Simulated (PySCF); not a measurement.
Consider `Cc1cccc(F)c1` (C7H7F). Non-hydrogen atoms are numbered in `[CH3:1][c:2]1[cH:3][cH:4][cH:5][c:6]([F:7])[cH:8]1`. These are map numbers, not IUPAC locants.

Energies: ωB97X-D3(BJ)/ma-def2-TZVP (PySCF, density fitting, integration grid level 2) on PBE0-D3(BJ)/def2-SVP structures. Zero-point and thermal terms (298.15 K, 1 bar) come from unscaled PBE0-D3(BJ)/def2-SVP harmonic frequencies, with soft modes damped to free rotors in the entropy.

(1) What are the vertical and the adiabatic ionisation energy for forming the radical cation?

(2) Where does the unpaired spin of the relaxed radical cation sit?

(3) How far is −ε(HOMO) from the vertical value by ΔSCF?

Results:

(1) 8.98 eV vertical and 8.76 eV adiabatic, the latter with zero-point energy.

(2) C3 (aromatic carbon) 0.45, C5 (aromatic carbon) 0.29, C6 (aromatic carbon) 0.24, C2 (aromatic carbon) 0.14 (intrinsic atomic orbital populations).

(3) −ε(HOMO) = 9.21 eV, which is 0.23 eV above the ΔSCF value.

The PySCF run behind this (15 atoms in its input) needed 38 min of wall time on one thread of Arm Neoverse V2, with a peak memory of 1.6 GiB. The host was shared with other jobs.
